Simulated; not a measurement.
Species: Ge10H16 nanodot (charge 0, multiplicity 1).

Give a relaxed geometry from PBE-D3(BJ)/def2-SVP.

the end point of this relaxation.
Cartesian coordinates (Å) in one orientation:
```xyz
26

Ge    -1.416    -1.416    -1.416
Ge    -1.416     1.416     1.416
Ge     1.416    -1.416     1.416
Ge     1.416     1.416    -1.416
Ge    -2.825     0.000     0.000
Ge     0.000    -2.825     0.000
Ge     0.000     0.000    -2.825
Ge     0.000     0.000     2.825
Ge     0.000     2.825     0.000
Ge     2.825     0.000     0.000
H     -2.317    -2.317    -2.317
H     -2.317     2.317     2.317
H      2.317    -2.317     2.317
H      2.317     2.317    -2.317
H     -3.742     0.890    -0.890
H     -3.742    -0.890     0.890
H      0.890    -3.742    -0.890
H     -0.890    -3.742     0.890
H      0.890    -0.890    -3.742
H     -0.890     0.890    -3.742
H      0.889     0.889     3.743
H     -0.891    -0.891     3.741
H      0.890     3.742     0.890
H     -0.890     3.742    -0.890
H      3.742     0.890     0.890
H      3.742    -0.890    -0.890
```
